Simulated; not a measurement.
Basis-set extrapolation for CH8AlNSi, SMILES `C[NH][AlH][SiH3]` (PBE0-D4/def2-TZVP geometry, frozen core). Multiplicity 1, RHF reference.

```csv
,def2-TZVPP,def2-QZVPP
HF,-627.896947,-627.917883
MP2 correlation,-0.600373,-0.641539
CCSD(T) correlation,-0.680633,not run
```

Energies in hartree. Use E(X) = E(∞) + A·exp(−7.88·√X) for Hartree–Fock and E(X) = E(∞) + B·X^(−2.97) for correlation, with X = 3 and 4, and add CCSD(T) minus MP2 of the smaller set to the MP2 limit.

Task: What is the CCSD(T) energy at the basis-set limit?

Result: HF limit: -627.917883 + (-0.020936) × 0.13774 = -627.92077. MP2 limit: -0.641539 + (-0.041166) × 0.74074 = -0.67203. Higher-order term: -0.680633 − (-0.600373) = -0.08026. Total: -628.67306 hartree, 2.60 eV below CCSD(T)/def2-TZVPP.

Wall times of runs on this molecule (12 atoms): PBE0-D4/def2-TZVPP single point, 3.6 s; PBE0-D4/def2-TZVP vibrational analysis, 2.3 min. They ran on 4 threads of Intel Xeon Platinum 8375C. The hosts were shared with other jobs. The program was a development build.
